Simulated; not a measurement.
Exchange energies: the exact (Fock) value of the Kohn-Sham orbitals and density-functional approximations, as 100 (|E| - |E exact|)/|E exact|, negative where the magnitude is too small. Species: Bh [Rn] 5f14 6d5 7s2; Ge4+ [Ar] 3d10. Method: non-relativistic Kohn-Sham, r2SCAN, spin-polarised, spherical densities, point nucleus; meta-GGA in the generalised Kohn-Sham scheme; computed with a radial shooting solver on a logarithmic mesh with Libxc functionals. Every spin shell is full or empty, so the densities are truly spherical. Functionals are evaluated on that one density, not self-consistently.

| functional | Bh | Ge4+ |
|---|---|---|
| exact (hartree) | -553.145 | -76.3985 |
| LDA | -3.34 | -5.82 |
| PBE | -0.34 | -0.39 |
| PBEsol | -1.61 | -2.60 |
| PW86 | -0.49 | +0.13 |
| OPTX | +2.22 | +0.87 |
| r2SCAN | -0.25 | +0.02 |
| MS2 | -0.69 | -0.36 |
| Tao-Mo | -0.83 | -0.58 |
| MVS | +0.03 | +0.08 |

Cost: of two timed runs behind this, the shorter took 0.14 s of wall time and the longer 0.36 s, on one thread (processor not recorded).
